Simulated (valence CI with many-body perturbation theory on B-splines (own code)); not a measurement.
Values are calculated unless marked as measured or tabulated.
# Sensitivity of CI+MBPT for Bk LXXXIII

Method: relativistic CI+MBPT: five valence electrons over a frozen Dirac-Fock core [Ne], radial functions for each j: 6 s, 6 p, 5 d, 3 f, 1 g, with the one-electron correlation potential Σ1, the two-electron term Σ2, the three-electron term Σ3, Breit, model QED; selected CI, second order for the rest, scaled by the run's own slope (own B-spline code, finite nucleus).

The last digits are not significant, and no measured levels were compared; by estimate large intervals hold to a few tenths of a per cent, small ones and those within an open d or f shell to about a per cent. Among the levels kept, up to 810 cm⁻¹ of a level comes from second order outside the variational space, and about a tenth of that is noise between levels of different J, which matters for small intervals.

The reference run has the lowest level (3s^2 3p1/2^2 3p3/2) J=3/2 and an ionisation energy of 11547.6 eV. Its largest variational space holds 10000 state functions.

Levels are named by their leading jj configuration (3d3/2^4 stands for four electrons in 3d with j = 3/2), which in mixed levels can hold well under half, so a name can repeat and another be missing. Letters in brackets count levels of one name in rising energy.

Reference levels: (3s^2 3p1/2^2 3d3/2) J=3/2 2635470, (3s^2 3p1/2^2 3d5/2) J=5/2 5079370, (3s^2 3p1/2 3p3/2^2) J=3/2 10813700, (3s^2 3p1/2 3p3/2^2) J=5/2 10935300, (3s^2 3p1/2 3p3/2^2) J=1/2 11116200, (3s 3p1/2^2 3p3/2^2) J=5/2 13040200, (3s^2 3p1/2 3p3/2 3d3/2) J=3/2 [a] 13292800, (3s 3p1/2^2 3p3/2^2) J=1/2 13374900, (3s^2 3p1/2 3p3/2 3d3/2) J=5/2 [a] 13402100, (3s^2 3p1/2 3p3/2 3d3/2) J=1/2 [a] 13455600, (3s^2 3p1/2 3p3/2 3d3/2) J=3/2 [b] 13476000, (3s^2 3p1/2 3p3/2 3d3/2) J=7/2 13532300 cm⁻¹.

(1) Rank these changes by the mean size of the shift of these levels, smallest first.
A. scale of Σ1 1 → 0
B. box radius (bohr) 1.0155 → 2.92
C. scale of Σ2 1 → -1
D. Breit term on → off; cutoff of virtual states (hartree) 18818 → 50400

Results:

(1) B (1.7 cm⁻¹), A (1500 cm⁻¹), C (3200 cm⁻¹), D (95000 cm⁻¹).

Time and hardware: 4 timed runs behind this took 15 to 16 s of wall time each, on one thread of Arm Neoverse V2. The hosts were shared, so the times are rough.
